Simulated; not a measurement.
Basis-set extrapolation for C3H6BClO (PBE0-D4/def2-TZVP geometry, frozen core). Multiplicity 1, RHF reference.

```json
{"": "HF", "def2-TZVPP": "-676.200086", "def2-QZVPP": "-676.222427"}
{"": "MP2 correlation", "def2-TZVPP": "-1.025386", "def2-QZVPP": "-1.101985"}
{"": "CCSD(T) correlation", "def2-TZVPP": "-1.121233", "def2-QZVPP": "not run"}
```

Energies in hartree. Use E(X) = E(∞) + A·exp(−7.88·√X) for Hartree–Fock and E(X) = E(∞) + B·X^(−2.97) for correlation, with X = 3 and 4, and add CCSD(T) minus MP2 of the smaller set to the MP2 limit.

**Question.** What is the CCSD(T) energy at the basis-set limit?

**Answer.** HF limit: -676.222427 + (-0.022341) × 0.13774 = -676.22550. MP2 limit: -1.101985 + (-0.076599) × 0.74074 = -1.15872. Higher-order term: -1.121233 − (-1.025386) = -0.09585. Total: -677.48007 hartree, 416.8 kJ/mol below CCSD(T)/def2-TZVPP.

Wall-clock times of runs on this molecule (12 atoms): PBE0-D4/def2-TZVPP single point, 4.8 s; CCSD(T)/def2-TZVPP single point, 6.1 min. They ran on 4 threads of Arm Neoverse V1. The hosts were shared, so the times are rough. The program was a development build.
